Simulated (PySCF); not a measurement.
A PySCF script (with the pyscf-properties extension) for the NMR shieldings of SMILES CCC1=C(F)[Si@H](OC)C1, C$_{6}$H$_{11}$FOSi, on a GFN2-xTB geometry:

```python
import basis_set_exchange as bse
import numpy as np
from pyscf import gto, dft
from pyscf.prop import nmr

atoms = """
C    -2.820688    1.006206   -0.670589
C    -2.440844   -0.281330    0.065387
C    -0.965338   -0.466501    0.104073
C    -0.083378   -0.335832    1.101177
F    -0.375266   -0.004390    2.386974
Si    1.428011   -0.847404    0.081970
O     2.511081    0.245913   -0.407173
C     3.700678    0.660540    0.201650
C    -0.096449   -0.853178   -1.073993
H    -2.382618    1.866955   -0.170450
H    -3.901490    1.126449   -0.685463
H    -2.460637    0.980681   -1.696424
H    -2.894065   -1.134494   -0.447896
H    -2.828070   -0.244664    1.086137
H     2.049324   -2.108548    0.477417
H     4.333287   -0.195636    0.444419
H     3.489765    1.212465    1.119466
H     4.224782    1.310617   -0.499047
H    -0.382039   -1.811714   -1.501156
H    -0.111195   -0.115458   -1.872236
"""
names = dict.fromkeys(["C", "F", "Si", "O", "H"], "pcSseg-1")
basis = {el: gto.basis.parse(bse.get_basis(n, elements=[el], fmt="nwchem")) for el, n in names.items()}
mol = gto.M(atom=atoms, basis=basis, charge=0, verbose=0)
mf = dft.RKS(mol, xc="PBE0")
mf.grids.level = 2
mf.grids.alignment = dft.numint.BLKSIZE   # the property module wants whole blocks of grid points
mf.conv_tol = 1e-9
mf.kernel()

calc = nmr.RKS(mf)   # GIAO
C = mf.mo_coeff
Co = C[:, mf.mo_occ > 0]
resp = mf.gen_response(singlet=True, hermi=2)
def vind(x):   # induced exchange potential for any number of trial vectors
    d = np.einsum("pi,xij,qj->xpq", C, 2 * x.reshape(-1, C.shape[1], Co.shape[1]), Co, optimize=True)
    return np.einsum("xpq,pi,qj->xij", resp(d - d.transpose(0, 2, 1)), C, Co, optimize=True).ravel()
mo1, _ = nmr.rhf.solve_mo1(calc, with_cphf=vind)
sigma = calc.kernel(mo1)
for i, s in enumerate(sigma):   # ppm
    print("%2d %-2s %9.2f" % (i, mol.atom_pure_symbol(i), np.trace(s) / 3))
```

**Question.** What are the results?

**Answer.** 
```
 0 C     172.51
 1 C     161.03
 2 C      37.91
 3 C      17.26
 4 F     273.11
 5 Si    366.21
 6 O     309.38
 7 C     132.74
 8 C     169.86
 9 H      30.80
10 H      30.51
11 H      30.32
12 H      29.97
13 H      28.81
14 H      26.28
15 H      27.87
16 H      27.73
17 H      27.60
18 H      30.68
19 H      30.14
```

These numbers come from an equivalent density-fitted implementation of the same equations, which agrees with the script to about 0.01 ppm for H and up to a few tenths of a ppm for heavy atoms, so last digits may differ.

**Question.** Turn these shieldings into chemical shifts. References, each an isolated molecule treated in the same way: ¹³C (σ = 186.93 ppm), ²⁹Si (σ = 349.16 ppm), ¹H (σ = 31.72 ppm) against TMS; ¹⁹F (σ = 170.95 ppm) vs CFCl3; ¹⁷O (σ = 336.08 ppm) against H2O.

**Answer.** Averaging equivalent atoms: C 3: 169.7; C 2: 149.0; C 7: 54.2; C 1: 25.9; C 8: 17.1; C 0: 14.4; F 4: -102.2; Si 5: -17.1; O 6: 26.7; H 14: 5.44; H 15/16/17: 3.98; H 13: 2.91; H 12: 1.75; H 19: 1.58; H 9/10/11: 1.17; H 18: 1.03 ppm. Unscaled 19F shifts against computed CFCl3 carry errors that often reach 10 to 50 ppm. Experimental scales use liquid or dissolved standards, which lie at an offset from isolated H2O (liquid H2O: subtract about 36 ppm).

Size and cost of the density-fitted run: 215 basis functions, 72 s wall time on 1 thread of an Arm Neoverse N1, shared host; peak memory 1 GiB.
